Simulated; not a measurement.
Ge III, configuration [Ar] 3d10 4s2. Calculated with a radial shooting solver on a logarithmic mesh with Libxc functionals: scalar-relativistic Kohn-Sham, AM05, spin-polarised, spherical densities, finite nucleus; Fermi nuclear charge, rms radius 4.0742 fm.

Local quantities along the radius. ELF = 1/(1 + alpha^2) is the electron localisation function; alpha = (tau - tau_W)/tau_unif compares the Pauli kinetic energy density with that of the uniform gas (summed over spins). tau is taken from the large components.

r (bohr),ELF,alpha
0.00265,1.000,0.01877
0.003451,1.000,0.01968
0.004494,1.000,0.02121
0.005852,0.999,0.02364
0.00762,0.999,0.02746
0.009922,0.999,0.03356
0.01292,0.998,0.04377
0.01682,0.996,0.06194
0.02191,0.991,0.09713
0.0283,0.972,0.1689
0.03685,0.897,0.3392
0.04798,0.650,0.7330
0.06247,0.349,1.367
0.08135,0.310,1.492
0.1059,0.539,0.9254
0.1379,0.762,0.5594
0.1796,0.782,0.5276
0.2339,0.516,0.9676
0.3045,0.230,1.829
0.3965,0.434,1.142
0.5163,0.731,0.6072
0.6723,0.763,0.5579
0.8755,0.604,0.8099
1.14,0.308,1.499
1.484,0.208,1.950
1.933,0.406,1.209
2.517,0.723,0.6183
3.277,0.853,0.4144
4.267,0.852,0.4170
5.557,0.686,0.6762

On this mesh the ELF has minima near r = 0.072, 0.30, 1.5 bohr, which separate the shells, and maxima near 0.16 (0.80), 0.59 (0.77), 3.7 (0.87).

Time and hardware: the run behind this took 0.22 s of wall time on one thread of Arm Neoverse N1. The host was shared with other jobs.
